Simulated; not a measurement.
Br+, configuration [Ar] 3d10 4s2 4p4. Calculated with a radial shooting solver on a logarithmic mesh with Libxc functionals: Dirac Kohn-Sham, LDA (Slater exchange, Perdew-Wang correlation), spin-unpolarised, spherical densities, point nucleus; open shells fill j = l - 1/2 first.

Normalised radial functions P(r) = r R(r) (large component), r in bohr:

```
   r/bohr * 3d5/2, o 4p3/2 (the largest magnitude, 1.29, reaches the edge; | marks zero, & curves that meet)
 0.002147                             &
 0.002819                             &
  0.00367                             &
 0.004817                             &
 0.006273                             &
 0.008168                             &
  0.01072                             &
  0.01396                             &
  0.01832                             *o
  0.02386                             *o
  0.03132                             * o
  0.04078                             |*o
  0.05353                             |* o
   0.0697                             | * o
  0.09149                             |   *o
   0.1191                             |   o  *
   0.1564                             |  o       *
   0.2036                             o               *
   0.2651                         o   |                     *
    0.348                      o      |                         *
   0.4532                      o      |                          *
   0.5948                         o   |                       *
   0.7745                             | o                *
    1.017                             |         o *
    1.324                             |      *       o
    1.738                             |  *            o
    2.263                             |*            o
     2.97                             *        o
    3.867                             *   o
    5.076                             *o
    6.609                             &
```

3d5/2: eigenvalue -77.620 eV, 0 radial nodes, <r> = 0.592 bohr, 90 % of the charge inside 0.977 bohr. 4p3/2: eigenvalue -17.389 eV, 2 radial nodes at r = 0.202, 0.707 bohr, <r> = 1.97 bohr, 90 % of the charge inside 2.99 bohr.

Timing: the run behind this took 0.14 s of wall time on one thread (processor not recorded).
